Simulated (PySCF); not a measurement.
FNa, charge +1, doublet, at the geometry of the source list (a state made from the parent by changing its charge; the spin is typed, not shown lowest).

The PySCF input:
```python
from pyscf import gto, scf
import numpy

mol = gto.Mole()
mol.atom = '''
    Na   -0.46820000   -0.38610000   -0.63250000
    F     0.46820000    0.38610000    0.63250000
'''
mol.basis = '6-311++g**'
mol.charge = 1
mol.spin = 1
mol.verbose = 4
mol.build()
print('smallest overlap eigenvalue', numpy.linalg.eigvalsh(mol.intor('int1e_ovlp'))[0])

mf = scf.UHF(mol)
mf = mf.density_fit(auxbasis='def2-universal-jkfit')
mf.kernel()
```

Q: What does this run give for the number of basis functions, Mulliken (on the basis functions themselves) charges in atom order, <S^2>, HOMO energy?

A: 
The number of basis functions is 52, the Mulliken (on the basis functions themselves) charges in atom order is Na1 0.95, F2 0.05 and the <S^2> is 0.753. The HOMO energy is -26.11 eV.

These values belong to the state on which the SCF converged, which isn't shown to be the lowest.
